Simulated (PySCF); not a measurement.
Spinor energies of Hs⁶⁵⁺ (hassium, charge +65)

Start: [Kr] 4d7; 4d3/2 filled at m_j = -3/2, -1/2, +1/2, +3/2; 4d5/2 filled at m_j = +1/2, +3/2, +5/2. Calculated with PySCF 2.14 in an uncontracted even-tempered set (15 s from 12 bohr⁻², ratio 2.8; 14 p from 16 bohr⁻², ratio 2.8; 9 d from 16 bohr⁻², ratio 2.8; 3 f from 64 bohr⁻², ratio 3): generalised Hartree-Fock with the X2C-1e Hamiltonian and a Gaussian nucleus; one run each with spin-orbit coupling (SO) switched off, then screened by Boettger's factors.

```tsv
spinor shell	electrons	ε, spin-free (eV)	ε, screened SO (eV)	weight of nominal j (screened SO)	rms radius, screened SO (bohr)
1s1/2	2	-178221.6	-177978.4	1.000	0.0116
2s1/2	2	-38920.3	-38838.8	1.000	0.0475
2p1/2	2	-31040.4	-37796.7	1.000	0.0390
2p3/2	4	-31040.4	-28985.8	1.000	0.0509
3s1/2	2	-13165.4	-13136.4	1.000	0.122
3p1/2	2	-11006.1	-12660.5	1.000	0.114
3d3/2	4	-9555.4	-9785.3	1.000	0.117
3d5/2	6	-9555.4	-9383.3	1.000	0.122
4s1/2	2	-6007.3	-5996.5	1.000	0.252
4p1/2	2	-5226.9	-5787.8	1.000	0.248
4p3/2	4	-5226.9	-5042.4	1.000	0.286
4d3/2	4	-4670.5	-4744.4	0.999	0.268
4d5/2	3	-4670.5	-4611.6	0.999	0.277
```

**Question.** Where does 3p3/2 lie, and what is the 3p spin-orbit splitting (screened SO)?

**Answer.** At -10474.0 eV, 2186.5 eV above 3p1/2.

| quantity | spin-free | screened SO |
| --- | --- | --- |
| E (hartree) | -39002.49987 | -39284.57912 |
| M_J | 9/2 | 9/2 |
| ⟨J²⟩ | 24.750 | 24.751 |
| ⟨L²⟩ | 12.000 | 17.137 |
| ⟨S²⟩ | 3.750 | 2.807 |

Each row is a mean over spinors that exchange with the open shell spreads, by up to 34.195 eV (4p3/2).

Breit and QED terms are absent; they matter most for the inner s and p1/2 levels.

Densities and radii are taken from the X2C orbitals without a picture-change correction, which distorts them close to the nucleus.

Without spin-orbit coupling the j labels of p, d and f shells carry no meaning; the spin-free column gives the mean over the occupied spinors of each nl shell.

Of two timed runs behind this, the shorter took 5.2 s of wall time and the longer 12 s, on one thread of AMD EPYC 9R45. The hosts were shared with other jobs. Work shared with other runs, such as the integrals, isn't counted.
